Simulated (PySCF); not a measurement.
Does the structure fit the spectrum?

A compound C4H5FO3Si gives the data below (simulated from a calculation) and was assigned the structure `O=C1OCOC=C1[SiH2]F`.

13C{1H} NMR (computed): δ 223.9 (C), 162.6 (CH), 140.1 (CH), 136.9 (CH2).

1H NMR (300 MHz, computed): δ 8.19 (m, 1H), 7.42 (m, 1H), 6.79 (m, 1H), 6.06 (m, 1H), 5.13 (m, 1H).

Computed data (PySCF): GFN2-xTB geometry, GIAO PBE0/pcSseg-1 shieldings. Non-relativistic Hamiltonian, isolated molecule, single conformer.

Scale: TMS for 1H (31.72 ppm), 13C (186.93 ppm) (reference shieldings calculated alike).

(1) Compare with the shifts computed for the proposed structure, pairing carbons in order of shift.

(2) Which isomer fits?

## Answers

(1) Numbering as in the mapped SMILES `[O:1]=[C:2]1[O:3][CH2:4][O:5][CH:6]=[C:7]1[SiH2:8][F:9]`. Hydrogens are named by the atom that carries them.

```
atom  computed for proposal  given list  difference
  C6                  172.5       223.9       -51.4
  C2                  166.1       162.6        +3.5
  C7                  107.8       140.1       -32.3
  C4                   93.4       136.9       -43.5
```

The rms difference is 37.4 ppm and the largest -51.4 ppm at C6 (alkene carbon bearing oxygen). The carbon types in order of shift don't match either: CH, C, C, CH2 for the proposal against C, CH, CH, CH2 in the data. The proposal doesn't fit.

(2) `C=CC(=O)[Si@H](F)OC=O`.

1. Carbon types of the structure: 1 × C, 2 × CH, 1 × CH2, leaving 1 H on heteroatoms.
2. δC 223.9, 162.6: carbonyl carbon.
3. δC 140.1: α carbon of a C=C–C=O unit; as expected for a trigonal carbon in a double bond.
4. δC 136.9: β carbon of a C=C–C=O unit; conjugation with the carbonyl draws π density from the β position.
5. δH 6.79, 6.06: hydrogen on a β carbon of a C=C–C=O unit; olefinic region.

Other isomers checked: O=C1OCC=C1O[SiH2]F (rms 40.5 ppm); O=CC1=C(O[SiH2]O)[C@@H]1F (rms 44.4 ppm).

This is the structure that produced the data.

Splittings by 19F in the carbon and heteronuclear signals aren't shown, as no couplings were computed. Shifts are as computed. Against solution values, carbons near 30 ppm lie about +3 ppm off and those near 130 ppm about +5 ppm. Of 1211 compounds with measured shifts, 218 miss one by over three times the rms of a fit or turn the order of signals round; such compounds aren't used in these exercises. Multiplicities follow the n + 1 count of equivalent neighbours, as no J values were calculated; m marks all less simple cases, F and P coupling included.

Run times: 4 timed runs behind this (PBE0/pcSseg-1 NMR shielding; inputs of 14 atoms) took 30 to 53 s of wall time each, on one thread of various Arm Neoverse processors. The hosts were shared with other jobs.
